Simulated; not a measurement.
Trial structure: C4H8Si, drawn as CC1=C(C)[SiH2]1.

```xyz
13

C      0.7082     0.1640     0.0742
Si    -0.1250     1.6751     0.0921
C     -0.7366     0.0689    -0.0626
C     -1.9318    -0.8038    -0.2248
C      2.0156    -0.5440     0.1492
H     -0.2514     2.2498     1.4394
H     -0.0144     2.4113    -1.1757
H     -1.6124    -1.8656    -0.2611
H     -2.6185    -0.6535     0.6334
H     -2.4549    -0.5427    -1.1676
H      2.6679    -0.2045    -0.6815
H      2.5036    -0.3174     1.1193
H      1.8496    -1.6377     0.0654
```
Charge 0, spin multiplicity 1.

Q: Describe the outcome of relaxing it with PBE0/def2-TZVP, restricted as run.

A: After 10 energy evaluations the energy has fallen by 21.9 kcal/mol and the intended bonds are there. The end point (C2v): minimum.

Final geometry:
Bonds (Å): C1–Si2 1.811, C1–C3 1.335, C1–C5 1.481, Si2–C3 1.811, Si2–H6 1.486, Si2–H7 1.486, C3–C4 1.481, C4–H8 1.094, C4–H9 1.093, C4–H10 1.093, C5–H11 1.093, C5–H12 1.093, C5–H13 1.094; angles (°): Si2–C1–C3 68.4, Si2–C1–C5 154.1, C3–C1–C5 137.5, C1–Si2–C3 43.3, C1–Si2–H6 122.1, C1–Si2–H7 122.1, C3–Si2–H6 122.1, C3–Si2–H7 122.1, H6–Si2–H7 110.3, C1–C3–Si2 68.4, C1–C3–C4 137.5, Si2–C3–C4 154.1, C3–C4–H8 112.2, C3–C4–H9 110.5, C3–C4–H10 110.5, H8–C4–H9 108.4, H8–C4–H10 108.4, H9–C4–H10 106.6, C1–C5–H11 110.5, C1–C5–H12 110.5, C1–C5–H13 112.2, H11–C5–H12 106.6, H11–C5–H13 108.4, H12–C5–H13 108.4.

Another start of this set ends 16.3 kcal/mol lower at this level (CC1=C[SiH2]C1; Cs). Bonds are judged by distance (1.2 times the sum of covalent radii, 1.32 for bridging hydrogen, 1.5 where pieces are held stiffly; atoms across a flat four-ring of two O, N, S or halogen bridges, and doubly bridged s-block atoms, are not joined).
